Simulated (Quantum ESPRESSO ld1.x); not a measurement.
The numbers below are computed, except where a source is named.
Species: Md LV. Configuration: [Kr] 4d10 4f1. Code: ld1.x of Quantum ESPRESSO 7.5. Model: Dirac Kohn-Sham, relativistic LDA (MacDonald-Vosko exchange, VWN5 correlation), spin-unpolarised, spherical densities, point nucleus; open shells fill j = l - 1/2 first.

Radial electron density D(r) = 4 pi r^2 rho(r):

```
   r/bohr * D(r) (the largest magnitude, 200, reaches the edge; | marks zero)
 0.000803 |       *
0.0009054 |         *
 0.001013 |          *
 0.001142 |            *
 0.001287 |             *
 0.001452 |               *
 0.001637 |                 *
 0.001845 |                    *
 0.002081 |                      *
 0.002346 |                         *
 0.002645 |                            *
 0.002982 |                               *
 0.003336 |                                 *
 0.003761 |                                    *
  0.00424 |                                       *
 0.004781 |                                         *
  0.00539 |                                           *
 0.006078 |                                            *
 0.006853 |                                            *
 0.007726 |                                             *
 0.008711 |                                            *
 0.009822 |                                           *
  0.01107 |                                         *
  0.01239 |                                        *
  0.01397 |                                       *
  0.01575 |                                      *
  0.01775 |                                       *
  0.02002 |                                        *
  0.02257 |                                           *
  0.02545 |                                               *
  0.02869 |                                                  *
  0.03235 |                                                     *
  0.03648 |                                                      *
   0.0408 |                                                     *
    0.046 |                                                   *
  0.05186 |                                                *
  0.05848 |                                             *
  0.06593 |                                            *
  0.07434 |                                              *
  0.08382 |                                                 *
   0.0945 |                                                   *
   0.1066 |                                                   *
   0.1201 |                                               *
   0.1355 |                                       *
   0.1515 |                               *
   0.1708 |                         *
   0.1926 |                       *
   0.2172 |                        *
   0.2448 |                          *
   0.2761 |                         *
   0.3113 |                     *
   0.3509 |              *
   0.3957 |        *
   0.4461 |   *
    0.499 | *
   0.5626 |*
   0.6344 *
   0.7153 *
   0.8064 *
   0.9093 *
```

D(r) has 4 maxima, at r = 0.00731, 0.0368, 0.0999, 0.253 bohr, and minima at 0.0157, 0.0649, 0.193 bohr, inside which lie 2.12, 10.84, 29.32 electrons.

The run behind this took 0.76 s of wall time on one thread of Intel Xeon at 2.6 GHz. The host was shared, so the time is rough.
